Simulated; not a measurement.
Compare A (`BOC(C)C`) with its isomer B (`[BH3-][O+]=C(C)C`).

Computed with an electronic-structure code on PBE0-D4/def2-TZVP structures; ΔE is electronic, products minus reactants. CBS: MP2 limit from def2 TZ/QZ plus the TZ coupled-cluster correction, frozen cores. Functionals use def2-TZVPP. One conformer a species, not always the lowest.

A:

Z-matrix (Å, degrees):
```
C
O 1 1.430
C 1 1.512 2 108.3
C 1 1.512 2 108.3 3 -122.5
H 1 1.097 2 108.1 3 118.7
B 2 1.338 1 122.4 3 -119.4
H 3 1.092 1 110.4 2 -179.9
H 3 1.092 1 110.8 2 60.0
H 3 1.093 1 110.3 2 -60.0
H 4 1.092 1 110.8 2 -60.1
H 4 1.092 1 110.4 2 179.8
H 4 1.092 1 110.3 2 59.9
H 6 1.204 2 120.3 1 -0.0
H 6 1.197 2 117.1 1 180.0
```

B:

```xyz
14

B     0.766    0.474    1.883
O    -0.273    0.767    0.718
C    -0.334    0.123   -0.332
C     0.583   -1.005   -0.595
C    -1.357    0.507   -1.336
H     0.518    1.298    2.724
H     1.865    0.593    1.374
H     0.550   -0.673    2.228
H     0.482   -1.729    0.221
H     0.404   -1.471   -1.561
H     1.612   -0.639   -0.515
H    -0.863    0.752   -2.282
H    -2.007   -0.350   -1.538
H    -1.946    1.352   -0.989
```

(1) Which isomer does CCSD(T)/CBS put lower? Give the gap. (Estimate.)

(2) Give E(B) − E(A) in kJ/mol with CCSD(T)/def2-SVP, LDA (SPW92), HF/def2-TZVPP, BLYP-D4, B2PLYP, CCSD/def2-TZVPP, r2SCAN-D4. (An estimate is asked.)

(3) Does the order hold for the free energy at 298.15 K (harmonic terms from PBE0-D4)? (Best estimate.)

Largest T1 diagnostic: 0.015.

Results:

(1) The calculation gave: A, by 144.5 kJ/mol.

(2) The program gave: CCSD(T)/def2-SVP 146.1, LDA (SPW92) 112.7, HF/def2-TZVPP 157.6, BLYP-D4 119.6, B2PLYP 137.2, CCSD/def2-TZVPP 146.1, r2SCAN-D4 124.0. None reverses the order clearly.

(3) The calculation gave: Yes: G(B) − G(A) = +134.1 kJ/mol, for one conformer each. Modes under 60 cm⁻¹, often nearly free rotors, make the harmonic entropy too high.

From r2SCAN to r2SCAN0 (25 % exact exchange), in def2-TZVPP and without D4, E(B) − E(A) moves by +11.0 kJ/mol. In def2-TZVPP, CCSD(T) changes the Hartree–Fock value by −17.2 kJ/mol (the triples alone add −5.7 kJ/mol) and MP2 changes it by −12.0 kJ/mol.

Wall times of runs on species here (14 atoms): BLYP-D4/def2-TZVPP single point (2 runs), 1.9 to 11 s each; PBE0-D4/def2-TZVPP single point (2 runs), 2.9 to 12 s each; r2SCAN-D4/def2-TZVPP single point (2 runs), 4.2 to 15 s each; PBE0-D4/def2-TZVP relaxation (2 runs), 18 s to 2.1 min each; CCSD(T)/def2-TZVPP single point (2 runs), 3.6 to 5.6 min each; PBE0-D4/def2-TZVP vibrational analysis (2 runs), 2.8 to 8.9 min each. They ran on 4 threads of Intel Xeon at 2.5 GHz (where recorded). Some hosts were shared, so the times are rough. The program was a development build.
